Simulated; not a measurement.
Results of a calculation; reference values are marked as such.
The calcium ion Ca4+, 16 electrons, occupied as [Ne] 3s2 3p3 3d1 (not the ground configuration). Level of theory: scalar-relativistic Kohn-Sham, XLYP, spin-polarised, spherical densities, point nucleus; open shells are filled with parallel spins first (a radial shooting solver on a logarithmic mesh with Libxc functionals).

Unscreened Slater integrals over Kohn-Sham orbitals (eV). They are taken over the spin-up orbitals.

| integral | value |
|---|---|
| F0(3d,3d) | 19.419 |
| F2(3d,3d) | 9.5426 |
| F4(3d,3d) | 6.0611 |
| F0(3d,3p) | 20.266 |
| F2(3d,3p) | 10.016 |
| G1(3d,3p) | 12.395 |
| G3(3d,3p) | 7.6621 |
| F0(3d,3s) | 20.763 |
| G2(3d,3s) | 9.6159 |
| F0(3d,2p) | 26.014 |
| F2(3d,2p) | 4.8378 |
| G1(3d,2p) | 3.4080 |
| G3(3d,2p) | 1.9271 |
| F0(3p,3p) | 21.342 |
| F2(3p,3p) | 10.861 |
| F0(3p,3s) | 21.879 |
| G1(3p,3s) | 14.645 |
| F0(3p,2p) | 28.790 |
| F2(3p,2p) | 5.7356 |
| G0(3p,2p) | 2.3193 |
| G2(3p,2p) | 2.3880 |
| F0(3s,3s) | 22.471 |
| F0(3s,2p) | 29.725 |
| G1(3s,2p) | 2.5082 |
| F0(2p,2p) | 76.263 |
| F2(2p,2p) | 35.632 |

Derived for the open shells (J is the average intra-shell exchange parameter used in DFT+U). 3p: J = F2/5 = 2.172 eV. 3d: Racah B = F2/49 - 5 F4/441 = 0.1260 eV, C = 35 F4/441 = 0.4810 eV, C/B = 3.82, F4/F2 = 0.635, J = (F2 + F4)/14 = 1.115 eV.

Timing: the calculation behind this needed 0.13 s of wall time on one thread (processor not recorded).
